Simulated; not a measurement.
Isolated molecules relaxed with PBE0-D4/def2-TZVP; ΔE leaves out vibrations. CCSD(T)/CBS adds triple-zeta CCSD(T) − MP2 to the extrapolated MP2 energy (def2 sets, frozen cores). Functionals use def2-TZVPP. For Ge outer-core shells are correlated without core-valence functions, which leaves a few kJ/mol of doubt a bond. Scalar relativity is left out up to krypton. One conformer a species, not always the lowest.

`FC[NH][ZnH]` + `[OH][GeH3]` → `[ZnH][O][GeH3]` + `NCF`  (ligand exchange at a Zn–N bond)

`FC[NH][ZnH]`:

Cartesian coordinates in Å:
```
F 1.291 0.529 1.226
C -0.037 0.070 1.039
N -0.528 0.316 -0.246
Zn 0.137 -0.516 -1.742
H 0.004 -1.002 1.254
H -0.624 0.578 1.810
H -0.851 1.267 -0.347
H 0.608 -1.242 -2.993
```

`[OH][GeH3]`:

Z-matrix (Å, degrees):
```
Ge
O 1 1.783
H 1 1.531 2 104.3
H 1 1.541 2 109.9 3 119.6
H 1 1.541 2 109.9 3 -119.6
H 2 0.959 1 112.7 3 180.0
```

`[ZnH][O][GeH3]`:

```xyz
7

Zn   -1.585   -1.009   -0.986
O    -0.604    0.343   -0.418
Ge    0.852    0.629    0.524
H    -2.473   -2.117   -1.504
H     1.264   -0.652    1.286
H     1.989    1.047   -0.430
H     0.556    1.759    1.527
```

`NCF`:

```xyz
7

N    -0.484   -0.751    0.014
C     0.480    0.268    0.008
F    -0.064    1.561   -0.075
H    -1.100   -0.702    0.813
H    -1.030   -0.778   -0.836
H     1.061    0.242    0.932
H     1.138    0.160   -0.857
```

```tsv
level	ΔE (kcal/mol)
B2PLYP	-11.0
r2SCAN	-10.7
```

**Question.** What does CCSD(T)/CBS give? (Estimate.)

**Answer.** The program gave: -10.7 kcal/mol. The listed levels differ from it by -0.3, 0.0 kcal/mol.

Largest T1 diagnostic among the species: 0.016.

In def2-TZVPP, CCSD(T) changes the Hartree–Fock value by +2.5 kcal/mol (the triples alone add +0.2 kcal/mol) and MP2 changes it by +2.5 kcal/mol.

CCSD(T)/CBS has its own doubt, a few kJ/mol and more with outer-core shells, so smaller differences from it don't rank the levels.

Wall-clock times of runs on species here (6 to 8 atoms): PBE0-D4/def2-TZVPP single point (4 runs), 0.4 to 2.8 s each; CCSD(T)/def2-TZVPP single point (2 runs), 2.5 to 13 s each; PBE0-D4/def2-TZVP relaxation (4 runs), 2.2 to 45 s each; PBE0-D4/def2-TZVP vibrational analysis (3 runs), 11 to 86 s each. They ran on 2 to 4 threads of various Arm Neoverse and Intel Xeon processors. The hosts were shared, and the program was a development build.
